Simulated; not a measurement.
Species: the curium ion Cm2+. Configuration: [Rn] 5f6 6d2 (not the ground configuration).

Calculated with a radial shooting solver on a logarithmic mesh with Libxc functionals: Dirac Kohn-Sham, AM05, spin-unpolarised, spherical densities, point nucleus; open shells fill j = l - 1/2 first.

Energy parts (hartree):
total: -31350.9362
kinetic: 39473.2659
electron-nucleus: -81867.2103
Hartree: 11546.1825
exchange-correlation: -503.1744

Orbitals (lengths in bohr, moments of r in powers of bohr; <r^-3> diverges for s and p1/2; r(max) is where P^2 peaks):
| orbital | occ. | eigenvalue (hartree) | <1/r> | <r^-3> | r(max) | small-component weight |
|---|---|---|---|---|---|---|
| 1s1/2 | 2 | -4724.968 | 133.3 | - | 0.007490 | 1.41e-01 |
| 2s1/2 | 2 | -897.6216 | 33.99 | - | 0.04541 | 3.35e-02 |
| 2p1/2 | 2 | -866.5010 | 33.84 | - | 0.03201 | 3.37e-02 |
| 2p3/2 | 4 | -692.3465 | 23.94 | 41260 | 0.04149 | 2.79e-02 |
| 3s1/2 | 2 | -230.2442 | 12.29 | - | 0.1285 | 1.16e-02 |
| 3p1/2 | 2 | -216.1507 | 12.17 | - | 0.1187 | 1.15e-02 |
| 3p3/2 | 4 | -175.5729 | 9.542 | 10420 | 0.1374 | 9.84e-03 |
| 3d3/2 | 4 | -153.7287 | 9.449 | 1864 | 0.1052 | 9.74e-03 |
| 3d5/2 | 6 | -145.7051 | 8.944 | 1398 | 0.1102 | 9.32e-03 |
| 4s1/2 | 2 | -60.67881 | 5.271 | - | 0.2854 | 4.28e-03 |
| 4p1/2 | 2 | -54.26628 | 5.153 | - | 0.2810 | 4.17e-03 |
| 4p3/2 | 4 | -43.44945 | 4.248 | 2816 | 0.3169 | 3.51e-03 |
| 4d3/2 | 4 | -33.38679 | 4.074 | 477.4 | 0.3039 | 3.30e-03 |
| 4d5/2 | 6 | -31.42894 | 3.896 | 347.7 | 0.3140 | 3.15e-03 |
| 4f5/2 | 6 | -18.16812 | 3.647 | 88.21 | 0.2640 | 2.81e-03 |
| 4f7/2 | 8 | -17.63932 | 3.580 | 82.07 | 0.2684 | 2.75e-03 |
| 5s1/2 | 2 | -14.35505 | 2.373 | - | 0.5858 | 1.44e-03 |
| 5p1/2 | 2 | -11.78342 | 2.259 | - | 0.6001 | 1.34e-03 |
| 5p3/2 | 4 | -9.07314 | 1.918 | 702.7 | 0.6731 | 1.10e-03 |
| 5d3/2 | 4 | -5.32704 | 1.700 | 100.8 | 0.7187 | 8.99e-04 |
| 5d5/2 | 6 | -4.92143 | 1.631 | 72.25 | 0.7419 | 8.48e-04 |
| 6s1/2 | 2 | -2.66670 | 1.008 | - | 1.228 | 3.62e-04 |
| 6p1/2 | 2 | -1.89310 | 0.8989 | - | 1.330 | 2.93e-04 |
| 6p3/2 | 4 | -1.43283 | 0.7548 | 113.5 | 1.526 | 2.18e-04 |
| 5f5/2 | 6 | -0.90435 | 1.136 | 9.551 | 0.9038 | 4.41e-04 |
| 5f7/2 | 0 | -0.84990 | 1.106 | 8.657 | 0.9212 | 4.22e-04 |
| 7s1/2 | 0 | -0.60268 | 0.3915 | - | 2.917 | 6.33e-05 |
| 6d3/2 | 2 | -0.59216 | 0.5220 | 8.744 | 2.013 | 1.04e-04 |
| 6d5/2 | 0 | -0.55793 | 0.4967 | 6.022 | 2.106 | 9.39e-05 |
| 7p1/2 | 0 | -0.44021 | 0.3282 | - | 3.428 | 4.52e-05 |
| 7p3/2 | 0 | -0.37890 | 0.2875 | 15.85 | 3.937 | 3.63e-05 |

The highest occupied level is 6d3/2 at -16.113 eV. The configuration is held as typed, so some empty levels lie below it. The density falls to 0.001 e/bohr^3 at r = 4.02 bohr. Summed over all electrons, <r^2> = 61.30 bohr^2, which gives a Langevin (diamagnetic) susceptibility term of -48.5 x 10^-6 cm^3/mol.

Cost: the run behind this took 0.14 s on one thread (processor not recorded).
